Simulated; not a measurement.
Reaction (ligand exchange at the Si–C bond): `F[SiH2]NC[SiH3]` + `N=C[O][AlH2]` → `[AlH2][O]/C=N\[SiH3]` + `CN[SiH2]F`

Program: an electronic-structure code. Geometries: PBE0-D4/def2-TZVP. ΔE: electronic, gas phase. CCSD(T)/CBS adds triple-zeta CCSD(T) − MP2 to the extrapolated MP2 energy (def2 sets, frozen cores). Functionals use def2-TZVPP. B3LYP here is the variant with VWN-RPA as its local correlation; programs differ in this. One conformer a species, not always the lowest.

```tsv
level	ΔE (kcal/mol)
PBE0-D4	-14.5
B2PLYP	-17.0
PBE	-14.4
r2SCAN	-15.8
PBE0	-15.0
B3LYP	-17.1
CCSD(T)/def2-TZVPP	-15.5
CCSD/CBS(def2)	-15.7
```

Task: What does CCSD(T)/CBS give? (Best estimate.)

Result: Computed: -15.3 kcal/mol. The listed levels differ from it by 0.8, -1.7, 0.9, -0.5, 0.3, -1.8, -0.2, -0.4 kcal/mol.

Largest T1 diagnostic among the species: 0.015.

In def2-TZVPP, CCSD(T) changes the Hartree–Fock value by +4.0 kcal/mol (the triples alone add +0.3 kcal/mol) and MP2 changes it by +2.8 kcal/mol. The D4 term adds +1.0 kcal/mol with B3LYP and +0.5 kcal/mol with PBE0; it sums over pairs of atoms, weighted by their polarisabilities, and B3LYP, whose exchange is more repulsive, gets the larger term.

CCSD(T)/CBS has its own doubt, a few kJ/mol and more with outer-core shells, so smaller differences from it don't rank the levels.

Wall-clock times of runs on species here (8 to 13 atoms): PBE0-D4/def2-TZVPP single point (4 runs), 2.2 to 5.5 s each on 2 to 4 threads; PBE0-D4/def2-TZVP vibrational analysis (2 runs), 99 s to 3.2 min each on 2 threads. They ran on various AMD EPYC, Arm Neoverse and Intel Xeon processors. The hosts were shared with other jobs. The program was a development build.
